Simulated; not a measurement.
Ir3+, 74 electrons, occupied as [Kr] 4d10 4f14 5p6 5d6 6d2 (not the ground configuration). Calculated with a radial shooting solver on a logarithmic mesh with Libxc functionals: scalar-relativistic Kohn-Sham, BLYP, spin-polarised, spherical densities, finite nucleus; open shells are filled with parallel spins first (spin-orbit coupling, left out, can overturn this in heavy ions); Fermi nuclear charge, rms radius 5.4032 fm.

Local quantities along the radius. ELF = 1/(1 + alpha^2) is the electron localisation function; alpha = (tau - tau_W)/tau_unif compares the Pauli kinetic energy density with that of the uniform gas (summed over spins). tau is taken from the large components.

r (bohr),ELF,alpha
0.001649,0.999,0.02684
0.002253,0.999,0.03127
0.003053,0.999,0.03846
0.004171,0.997,0.05137
0.005699,0.994,0.07578
0.007785,0.984,0.1267
0.01055,0.945,0.2408
0.01441,0.782,0.5273
0.01969,0.452,1.101
0.02669,0.337,1.401
0.03646,0.545,0.9142
0.04981,0.737,0.5981
0.06751,0.629,0.7679
0.09223,0.353,1.354
0.126,0.546,0.9118
0.1721,0.713,0.6345
0.2333,0.364,1.323
0.3187,0.436,1.137
0.4354,0.721,0.6226
0.5901,0.517,0.9663
0.8061,0.283,1.593
1.101,0.560,0.8858
1.493,0.532,0.9374
2.039,0.124,2.663
2.786,0.069,3.674
3.806,0.209,1.946
5.158,0.088,3.218
7.046,0.005,13.99
9.626,0.000,188.7

On this mesh the ELF has minima near r = 0.027, 0.092, 0.27, 0.81, 2.4 bohr, which separate the shells, and maxima near 0.050 (0.74), 0.17 (0.71), 0.44 (0.72), 1.3 (0.61), 3.8 (0.21).

The calculation behind this took 0.38 s (wall time) on one thread (processor not recorded).
